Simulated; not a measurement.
The gradient vanishes at this geometry of MoH5 (point group C4v).

```xyz
6

Mo     0.0000     0.0000     0.2743
H      0.0000     0.0000     1.9860
H      1.4412     0.0000    -0.5651
H      0.0000     1.4412    -0.5651
H     -1.4412     0.0000    -0.5651
H      0.0000    -1.4412    -0.5651
```
Charge 0, spin multiplicity 2.

Task: A frequency calculation with CCSD(T)/def2-TZVP with def2 ECPs, unrestricted, no frozen orbitals as run follows. What does it show?

Result: Saddle of order 2, 228i, 228i cm⁻¹. Modes (cm⁻¹): 228i, 228i, 719, 826, 826, 903, 904, 1916, 1948, 2005, 2005, 2034. The lowest imaginary mode moves mainly H3, H5. Stepping along it and relaxing lowers the energy by 1.29 kcal/mol: the bonds are kept, in a shape that is five-coordinate with largest angles of 121° and 121° (that point against this one: sorted bond angles differing by up to 30°), and the point group is then C2v (not tested (no Hessian)). Frozen orbitals beyond the core potentials: 0. Spin–orbit coupling is left out, which matters for heavy atoms. The multiplicity was held at 2; other spin states were not compared, and one may lie lower. At the first point: <S²> of the reference determinant is 0.86 against 0.75 for a pure state. At the end point: <S²> of the reference determinant is 0.85 against 0.75 for a pure state.
